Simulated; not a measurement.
Reactions of C2H6BClS, SMILES `CC(Cl)BS`.

Gas-phase electronic energies from the program, PBE0-D4/def2-TZVP geometries. CCSD(T)/CBS is the MP2 limit (def2-TZVPP, def2-QZVPP) plus CCSD(T) − MP2 in def2-TZVPP, frozen cores. This one scheme is used for every species. DFT in def2-TZVPP. Elements past krypton have def2 core potentials. For I outer-core shells are correlated without core-valence functions, which leaves a few kJ/mol of doubt a bond. Each species was taken in one conformer, which may not be the lowest.

```json
{"reaction": "`CC(Cl)BS` + `N=CBO` → `OBBS` + `CC(Cl)C=N`", "CCSD(T)/CBS(def2) (kJ/mol)": "53"}
{"reaction": "`CC(Cl)BS` + HCl → `SBCl` + `CCCl`", "CCSD(T)/CBS(def2) (kJ/mol)": "?"}
{"reaction": "`CC(Cl)BS` + `FCC[SiH3]` → `[SiH3]CBS` + `CC(Cl)CF`", "CCSD(T)/CBS(def2) (kJ/mol)": "?"}
{"reaction": "`CC(Cl)BS` + `N[SiH](N)O` → `CC(Cl)BN` + `N[SiH](O)S`", "CCSD(T)/CBS(def2) (kJ/mol)": "-42"}
{"reaction": "`CC(Cl)BS` + `N[SiH3]` → `[SiH3]NBS` + `CCCl`", "CCSD(T)/CBS(def2) (kJ/mol)": "-114"}
{"reaction": "`CC(Cl)BS` + `OI` → `OBS` + `CC(Cl)I`", "CCSD(T)/CBS(def2) (kJ/mol)": "-218"}
{"reaction": "`CC(Cl)BS` + NH₃ → `NBS` + `CCCl`", "CCSD(T)/CBS(def2) (kJ/mol)": "-111"}
{"reaction": "`CC(Cl)BS` + ethane → `CCC(C)Cl` + `BS`", "CCSD(T)/CBS(def2) (kJ/mol)": "?"}
{"reaction": "`CC(Cl)BS` + CH₄ → `CBS` + `CCCl`", "CCSD(T)/CBS(def2) (kJ/mol)": "-1"}
{"reaction": "`CC(Cl)BS` + `N[SiH2]O[SiH3]` → `[SiH3]OBS` + `CC(Cl)[SiH2]N`", "CCSD(T)/CBS(def2) (kJ/mol)": "13"}
```

Task: Fill in the missing values. (Estimate.)

Result: the program gave: `CC(Cl)BS` + HCl → `SBCl` + `CCCl`: -82.5 kJ/mol; `CC(Cl)BS` + `FCC[SiH3]` → `[SiH3]CBS` + `CC(Cl)CF`: -35.4 kJ/mol; `CC(Cl)BS` + ethane → `CCC(C)Cl` + `BS`: +23.5 kJ/mol.

Largest T1 diagnostic: 0.016, for `OBBS`.

Wall times of runs on species here (2 to 14 atoms): PBE0-D4/def2-TZVPP single point (28 runs), 0.2 to 4.9 s each; PBE0-D4/def2-TZVP relaxation (28 runs), 0.65 to 56 s each; MP2/def2-QZVPP single point (20 runs), 4.2 to 35 s each; PBE0-D4/def2-TZVP vibrational analysis (25 runs), 1.5 s to 3.9 min each. They ran on 2 to 4 threads of various AMD EPYC, Arm Neoverse and Intel Xeon processors (where recorded). Some hosts were shared, and the program was a development build.
